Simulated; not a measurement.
Problem. The tennessine ion Ts10+ is in [Rn] 5f14 6d7. All-electron calculation, scalar-relativistic Kohn-Sham, LDA (Slater exchange, Perdew-Wang correlation), spin-polarised, spherical densities, finite nucleus; Fermi nuclear charge, rms radius of each element as measured or else 0.836 A^(1/3) + 0.57 fm. Program: a radial shooting solver on a logarithmic mesh with Libxc functionals. Open shells are filled with parallel spins first. One electron is removed from 6p, 6d, 5f, 6s in turn, with full relaxation. Which removal costs least, and what does each cost?

Solution. 6d 168.21 eV; 6p 247.52 eV; 5f 293.94 eV; 6s 355.47 eV. The 6d electron leaves first.

Run times: 5 timed runs behind this took 0.27 to 0.29 s of wall time each (median 0.28 s), on one thread (processor not recorded).
